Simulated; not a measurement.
Question: Coulomb parameter of the 4f shell of the europium ion Eu2+ in the model configuration [Xe] 4f5.5 5d1.5, as a second difference U = [E(n + 0.25) + E(n - 0.25) - 2 E(n)] / (0.25)^2 with all orbitals relaxed. "Bare": the charge of the atom changes with n. "Screened": the 5d shell takes up the change at fixed total charge, which measures U(4f,4f) + U(5d,5d) - 2 U(4f,5d). Calculated with a radial shooting solver on a logarithmic mesh with Libxc functionals: Dirac Kohn-Sham, LDA (Slater exchange, Perdew-Wang correlation), spin-unpolarised, spherical densities, finite nucleus; open shells are shared between the two j in proportion to 2j + 1; Fermi nuclear charge, rms radius 5.1115 fm. Estimate both.

Answer: U(bare) = 17.275 eV, U(screened by 5d) = 5.226 eV.

Cost: 5 timed runs behind this took 0.15 s of wall time each, on one thread (processor not recorded).
